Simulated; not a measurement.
**Molecular dynamics of CH$_{6}$BClSi**

Input:

```yaml
crystal:
  periodic: [false, false, false]
  atoms:
    - { symbol: C, position_ang: [1.193917, 0.870458, -1.046193] }
    - { symbol: B, position_ang: [0.277978, -0.328591, -0.559941] }
    - { symbol: Si, position_ang: [0.333902, -0.700617, 1.461082] }
    - { symbol: Cl, position_ang: [-0.809506, -1.345598, -1.589105] }
    - { symbol: H, position_ang: [2.224779, 0.445115, -0.879407] }
    - { symbol: H, position_ang: [0.994561, 1.797158, -0.449536] }
    - { symbol: H, position_ang: [1.196991, 1.250217, -2.042717] }
    - { symbol: H, position_ang: [-0.332381, 0.454116, 1.992853] }
    - { symbol: H, position_ang: [1.695337, -0.654905, 1.990535] }
    - { symbol: H, position_ang: [-0.566685, -1.819299, 1.9166] }
basis:
  gaussian: { orbitals: STO-3G }
hamiltonian:
  xc: b3lyp
md:
  timestep: 0.5
  n_steps: 150
  ensemble: nvt_nose_hoover
  temperature: 300.0
  initial_velocities: maxwell_boltzmann
  seed: 542015
  nose_hoover: { tau: 3.0, chain_length: 1 }
```

Command:

```bash
$ dft run input.yaml --threads 1 --pin off --max-ram 2048MiB --backend cpu --events-out ev --progress --plain --runs-dir out
```

It goes on from the last frame of an earlier run, with new velocities.

Output, in part (one step line in 3, the closing report, with atoms numbered from 0):

```
md step     0: t =     0.00 fs  T =   300.0 K  F+E_penalty+E_count = -21963.44176138 eV  E_kin = 0.310224 eV  conserved = -21963.13153739 eV  (21 SCF iters)
md step     3: t =     1.50 fs  T =   258.9 K  F+E_penalty+E_count = -21963.39424253 eV  E_kin = 0.267756 eV  conserved = -21963.13168187 eV  (26 SCF iters)
md step     6: t =     3.00 fs  T =   317.3 K  F+E_penalty+E_count = -21963.43356750 eV  E_kin = 0.328114 eV  conserved = -21963.13216117 eV  (26 SCF iters)
md step     9: t =     4.50 fs  T =   381.8 K  F+E_penalty+E_count = -21963.48541197 eV  E_kin = 0.394766 eV  conserved = -21963.13251908 eV  (26 SCF iters)
md step    12: t =     6.00 fs  T =   365.5 K  F+E_penalty+E_count = -21963.50019178 eV  E_kin = 0.377953 eV  conserved = -21963.13250408 eV  (26 SCF iters)
md step    15: t =     7.50 fs  T =   300.9 K  F+E_penalty+E_count = -21963.49581606 eV  E_kin = 0.311137 eV  conserved = -21963.13234187 eV  (26 SCF iters)
md step    18: t =     9.00 fs  T =   268.8 K  F+E_penalty+E_count = -21963.51786174 eV  E_kin = 0.277986 eV  conserved = -21963.13242073 eV  (26 SCF iters)
md step    21: t =    10.50 fs  T =   281.3 K  F+E_penalty+E_count = -21963.57197730 eV  E_kin = 0.290868 eV  conserved = -21963.13291208 eV  (25 SCF iters)
md step    24: t =    12.00 fs  T =   288.0 K  F+E_penalty+E_count = -21963.61228431 eV  E_kin = 0.297834 eV  conserved = -21963.13303655 eV  (26 SCF iters)
md step    27: t =    13.50 fs  T =   288.3 K  F+E_penalty+E_count = -21963.63881995 eV  E_kin = 0.298154 eV  conserved = -21963.13250748 eV  (26 SCF iters)
md step    30: t =    15.00 fs  T =   333.8 K  F+E_penalty+E_count = -21963.71154979 eV  E_kin = 0.345193 eV  conserved = -21963.13297092 eV  (26 SCF iters)
md step    33: t =    16.50 fs  T =   347.5 K  F+E_penalty+E_count = -21963.77412900 eV  E_kin = 0.359360 eV  conserved = -21963.13397405 eV  (22 SCF iters)
md step    36: t =    18.00 fs  T =   248.2 K  F+E_penalty+E_count = -21963.73117250 eV  E_kin = 0.256694 eV  conserved = -21963.13356084 eV  (26 SCF iters)
md step    39: t =    19.50 fs  T =   160.4 K  F+E_penalty+E_count = -21963.66268621 eV  E_kin = 0.165870 eV  conserved = -21963.13271549 eV  (19 SCF iters)
md step    42: t =    21.00 fs  T =   185.4 K  F+E_penalty+E_count = -21963.67024068 eV  E_kin = 0.191752 eV  conserved = -21963.13327422 eV  (19 SCF iters)
md step    45: t =    22.50 fs  T =   272.7 K  F+E_penalty+E_count = -21963.69156643 eV  E_kin = 0.281992 eV  conserved = -21963.13349695 eV  (26 SCF iters)
md step    48: t =    24.00 fs  T =   354.6 K  F+E_penalty+E_count = -21963.66591504 eV  E_kin = 0.366689 eV  conserved = -21963.13277332 eV  (26 SCF iters)
md step    51: t =    25.50 fs  T =   417.5 K  F+E_penalty+E_count = -21963.63153743 eV  E_kin = 0.431708 eV  conserved = -21963.13249140 eV  (25 SCF iters)
md step    54: t =    27.00 fs  T =   415.7 K  F+E_penalty+E_count = -21963.60259648 eV  E_kin = 0.429839 eV  conserved = -21963.13261109 eV  (26 SCF iters)
md step    57: t =    28.50 fs  T =   339.9 K  F+E_penalty+E_count = -21963.57002353 eV  E_kin = 0.351485 eV  conserved = -21963.13234732 eV  (26 SCF iters)
md step    60: t =    30.00 fs  T =   276.7 K  F+E_penalty+E_count = -21963.56492242 eV  E_kin = 0.286094 eV  conserved = -21963.13285519 eV  (26 SCF iters)
md step    63: t =    31.50 fs  T =   232.9 K  F+E_penalty+E_count = -21963.55958057 eV  E_kin = 0.240837 eV  conserved = -21963.13265276 eV  (25 SCF iters)
md step    66: t =    33.00 fs  T =   253.1 K  F+E_penalty+E_count = -21963.59194382 eV  E_kin = 0.261705 eV  conserved = -21963.13229748 eV  (19 SCF iters)
md step    69: t =    34.50 fs  T =   354.8 K  F+E_penalty+E_count = -21963.69361343 eV  E_kin = 0.366874 eV  conserved = -21963.13339848 eV  (26 SCF iters)
md step    72: t =    36.00 fs  T =   370.9 K  F+E_penalty+E_count = -21963.73542085 eV  E_kin = 0.383536 eV  conserved = -21963.13383819 eV  (26 SCF iters)
md step    75: t =    37.50 fs  T =   261.9 K  F+E_penalty+E_count = -21963.67448523 eV  E_kin = 0.270801 eV  conserved = -21963.13286904 eV  (19 SCF iters)
md step    78: t =    39.00 fs  T =   204.5 K  F+E_penalty+E_count = -21963.64016574 eV  E_kin = 0.211447 eV  conserved = -21963.13261871 eV  (18 SCF iters)
md step    81: t =    40.50 fs  T =   239.7 K  F+E_penalty+E_count = -21963.66815006 eV  E_kin = 0.247877 eV  conserved = -21963.13334776 eV  (26 SCF iters)
md step    84: t =    42.00 fs  T =   280.9 K  F+E_penalty+E_count = -21963.67276298 eV  E_kin = 0.290454 eV  conserved = -21963.13337308 eV  (26 SCF iters)
md step    87: t =    43.50 fs  T =   293.3 K  F+E_penalty+E_count = -21963.63256266 eV  E_kin = 0.303340 eV  conserved = -21963.13270591 eV  (26 SCF iters)
md step    90: t =    45.00 fs  T =   328.7 K  F+E_penalty+E_count = -21963.61068302 eV  E_kin = 0.339892 eV  conserved = -21963.13253396 eV  (26 SCF iters)
md step    93: t =    46.50 fs  T =   377.4 K  F+E_penalty+E_count = -21963.61319159 eV  E_kin = 0.390301 eV  conserved = -21963.13300845 eV  (25 SCF iters)
md step    96: t =    48.00 fs  T =   353.7 K  F+E_penalty+E_count = -21963.58197973 eV  E_kin = 0.365706 eV  conserved = -21963.13255697 eV  (26 SCF iters)
md step    99: t =    49.50 fs  T =   305.2 K  F+E_penalty+E_count = -21963.55564953 eV  E_kin = 0.315580 eV  conserved = -21963.13244559 eV  (26 SCF iters)
md step   102: t =    51.00 fs  T =   291.1 K  F+E_penalty+E_count = -21963.56667611 eV  E_kin = 0.301032 eV  conserved = -21963.13222576 eV  (26 SCF iters)
md step   105: t =    52.50 fs  T =   342.2 K  F+E_penalty+E_count = -21963.64566529 eV  E_kin = 0.353875 eV  conserved = -21963.13242005 eV  (26 SCF iters)
md step   108: t =    54.00 fs  T =   390.0 K  F+E_penalty+E_count = -21963.75559363 eV  E_kin = 0.403323 eV  conserved = -21963.13375364 eV  (26 SCF iters)
md step   111: t =    55.50 fs  T =   293.2 K  F+E_penalty+E_count = -21963.75635297 eV  E_kin = 0.303226 eV  conserved = -21963.13399231 eV  (26 SCF iters)
md step   114: t =    57.00 fs  T =   154.9 K  F+E_penalty+E_count = -21963.67272192 eV  E_kin = 0.160161 eV  conserved = -21963.13291521 eV  (19 SCF iters)
md step   117: t =    58.50 fs  T =   122.8 K  F+E_penalty+E_count = -21963.64527016 eV  E_kin = 0.126983 eV  conserved = -21963.13313111 eV  (19 SCF iters)
md step   120: t =    60.00 fs  T =   165.3 K  F+E_penalty+E_count = -21963.65224591 eV  E_kin = 0.170938 eV  conserved = -21963.13366252 eV  (25 SCF iters)
md step   123: t =    61.50 fs  T =   218.3 K  F+E_penalty+E_count = -21963.61210071 eV  E_kin = 0.225694 eV  conserved = -21963.13271473 eV  (25 SCF iters)
md step   126: t =    63.00 fs  T =   348.1 K  F+E_penalty+E_count = -21963.57656264 eV  E_kin = 0.359960 eV  conserved = -21963.13208868 eV  (22 SCF iters)
md step   129: t =    64.50 fs  T =   577.9 K  F+E_penalty+E_count = -21963.57967326 eV  E_kin = 0.597584 eV  conserved = -21963.13255887 eV  (25 SCF iters)
md step   132: t =    66.00 fs  T =   570.7 K  F+E_penalty+E_count = -21963.52419976 eV  E_kin = 0.590116 eV  conserved = -21963.13201086 eV  (26 SCF iters)
md step   135: t =    67.50 fs  T =   357.7 K  F+E_penalty+E_count = -21963.46377825 eV  E_kin = 0.369841 eV  conserved = -21963.13163533 eV  (26 SCF iters)
md step   138: t =    69.00 fs  T =   236.9 K  F+E_penalty+E_count = -21963.47667342 eV  E_kin = 0.244976 eV  conserved = -21963.13244981 eV  (26 SCF iters)
md step   141: t =    70.50 fs  T =   196.9 K  F+E_penalty+E_count = -21963.51536307 eV  E_kin = 0.203614 eV  conserved = -21963.13250145 eV  (26 SCF iters)
md step   144: t =    72.00 fs  T =   229.2 K  F+E_penalty+E_count = -21963.59203864 eV  E_kin = 0.237050 eV  conserved = -21963.13276435 eV  (22 SCF iters)
md step   147: t =    73.50 fs  T =   292.5 K  F+E_penalty+E_count = -21963.68230476 eV  E_kin = 0.302509 eV  conserved = -21963.13359585 eV  (26 SCF iters)
md step   150: t =    75.00 fs  T =   290.8 K  F+E_penalty+E_count = -21963.70084797 eV  E_kin = 0.300691 eV  conserved = -21963.13345569 eV  (22 SCF iters)
Total energy: -21963.70104488 eV, -807.1511258681 hartree
Atom 0 at     1.197935     0.830217    -1.219690 Å, force    -0.009479    -0.781495     0.595133 eV/Å
Atom 1 at     0.320186    -0.291861    -0.477874 Å, force    -0.685768     0.137988    -0.254349 eV/Å
Atom 2 at     0.279739    -0.733754     1.482687 Å, force     1.194768    -1.669389    -0.386667 eV/Å
Atom 3 at    -0.785292    -1.290346    -1.552838 Å, force     0.518708     0.443850     0.385899 eV/Å
Atom 4 at     2.175568     0.983197    -0.711086 Å, force    -0.494726     0.172496    -0.203510 eV/Å
Atom 5 at     0.642693     1.782746    -1.261186 Å, force     0.060271     0.086205     0.286241 eV/Å
Atom 6 at     1.381981     0.554656    -2.261955 Å, force     0.153197    -0.105290    -0.259970 eV/Å
Atom 7 at    -0.401797     0.082718     2.415352 Å, force    -0.707276     0.683178     0.171678 eV/Å
Atom 8 at     1.651661    -0.721429     1.927294 Å, force     0.195755     0.240074    -0.026930 eV/Å
Atom 9 at    -0.080495    -2.143765     1.729705 Å, force    -0.225449     0.792383    -0.307526 eV/Å
Dipole moment:     0.174845     0.300796     0.123649 e Å
```

All steps were run. The conserved energy stayed within 0.26 meV per atom of its start (net change -0.19 meV per atom), so the integration is sound. A run of 0.075 ps of so small a system gives no equilibrium averages. Limits of this set-up: minimal basis.

The same pairs are bonded in the first frame and the last. Pairs count as bonded within 1.25 times the sum of covalent radii (0.12 Å more for H–H).

Last frame:

```xyz
10
Properties=species:S:1:pos:R:3
C 1.198 0.830 -1.220
B 0.320 -0.292 -0.478
Si 0.280 -0.734 1.483
Cl -0.785 -1.290 -1.553
H 2.176 0.983 -0.711
H 0.643 1.783 -1.261
H 1.382 0.555 -2.262
H -0.402 0.083 2.415
H 1.652 -0.721 1.927
H -0.081 -2.144 1.730
```

The run took 4.1 min on 1 thread of Arm Neoverse V2, on a shared host, peak memory 0.09 GiB.
